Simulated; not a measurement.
Pu12+, 82 electrons, occupied as [Hg] 6p2. Method: Dirac Kohn-Sham, PBE, spin-unpolarised, spherical densities, finite nucleus; open shells are shared between the two j in proportion to 2j + 1; Fermi nuclear charge, rms radius 5.8948 fm; computed with a radial shooting solver on a logarithmic mesh with Libxc functionals.

Spin-orbit splittings of the eigenvalues, e(l+1/2) - e(l-1/2), with zeta = 2 splitting/(2l+1) and mean radii in bohr:

\begin{tabular}{lrrrrr}
shell & occ. & splitting (eV) & zeta (eV) & <r> j=l-1/2 & <r> j=l+1/2 \\ \hline
2p & 6 & 4261 & 2840 & 0.04413 & 0.05464 \\
3p & 6 & 987.3 & 658.2 & 0.1336 & 0.1525 \\
3d & 10 & 197.9 & 79.17 & 0.1313 & 0.1369 \\
4p & 6 & 260.7 & 173.8 & 0.3068 & 0.3436 \\
4d & 10 & 47.68 & 19.07 & 0.3394 & 0.3503 \\
4f & 14 & 12.70 & 3.628 & 0.3369 & 0.3423 \\
5p & 6 & 65.19 & 43.46 & 0.6569 & 0.7303 \\
5d & 10 & 10.27 & 4.109 & 0.7968 & 0.8196 \\
6p & 2 & 17.88 & 11.92 & 1.318 & 1.439 \\
\end{tabular}

The calculation behind this needed 0.23 s (wall time) on one thread (processor not recorded).
